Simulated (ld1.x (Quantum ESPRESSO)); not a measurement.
## Scattering properties, ultrasoft potential for bromine (Br)

ld1.x (Quantum ESPRESSO) 7.5 input, shortened:

```
&input
   title='Br', zed=35., rel=1, dft='PBE', iswitch=3,
   config='[Ar] 3d10 4s2 4p5'
 /
 &inputp
   pseudotype=3, tm=.true., lloc=-1, rcloc=0.65,
   nlcc=.false.,
   which_augfun='PSQ', rmatch_augfun=0.35
 /
6
4S  1  0   2.00   0.00  1.10  1.50  0.0
4S  1  0   0.00  -0.75  1.10  1.50  0.0
4P  2  1   5.00   0.00  1.30  1.45  0.0
4P  2  1   0.00   4.05  1.30  1.45  0.0
3D  3  2  10.00   0.00  0.40  0.55  0.0
3D  3  2   0.00  -2.15  0.40  0.55  0.0
 &test
   configts(1)='3d10 4s2 4p5'
 /
```

The phase is arctan(r·u′/u) with u = r·R(r), unwrapped; energies in Ry, scanned from -7 to 5 Ry. A pole is an energy at which the radial function vanishes at the test radius. The pseudo phase is shifted by a multiple of π to meet the all-electron one at the reference energy, and phase errors are pseudo minus all-electron; the curves can meet again beyond the range given. Levels narrower than the energy grid can be missing from the lists of poles.

Task: For each channel, where are the poles, and over which energies does the pseudopotential scatter like the atom?

Result:

| channel | radius (bohr) | reference energy (Ry) | poles, all-electron | poles, pseudo | unbroken range about the reference energy with phases within 0.05 rad | phase error 1 Ry above the reference energy (rad) |
| --- | --- | --- | --- | --- | --- | --- |
| s | 1.65 | -1.48 | 2.98 | 2.96 | the whole range | -0.000 |
| p | 1.65 | -0.58 | none | -3.02 | above -3.0 | +0.000 |
| d | 1.65 | -4.90 | -4.79 | -4.79 | the whole range | +0.000 |

Note: ghost states, extra bound levels that the all-electron valence spectrum of the same l lacks: s at -1047.6 eV, p at -39.9 eV. A true bound ghost makes a file unfit for plane-wave use.

Phases in the s channel:

| E (Ry) | all-electron | pseudo |
| --- | --- | --- |
| -7.00 | 1.267 | 1.267 |
| -6.48 | 1.245 | 1.245 |
| -5.96 | 1.219 | 1.218 |
| -5.44 | 1.185 | 1.185 |
| -4.92 | 1.142 | 1.141 |
| -4.40 | 1.083 | 1.082 |
| -3.88 | 0.999 | 0.998 |
| -3.36 | 0.871 | 0.870 |
| -2.84 | 0.660 | 0.659 |
| -2.32 | 0.299 | 0.298 |
| -1.80 | -0.230 | -0.230 |
| -1.28 | -0.721 | -0.721 |
| -0.76 | -1.030 | -1.030 |
| -0.24 | -1.211 | -1.211 |
| 0.28 | -1.325 | -1.325 |
| 0.80 | -1.402 | -1.403 |
| 1.32 | -1.458 | -1.459 |
| 1.84 | -1.501 | -1.502 |
| 2.36 | -1.536 | -1.537 |
| 2.88 | -1.565 | -1.567 |
| 3.40 | -1.591 | -1.592 |
| 3.92 | -1.614 | -1.616 |
| 4.44 | -1.635 | -1.638 |
| 4.96 | -1.656 | -1.659 |

Time and hardware: the run behind this took 1.4 s on one thread (processor not recorded).
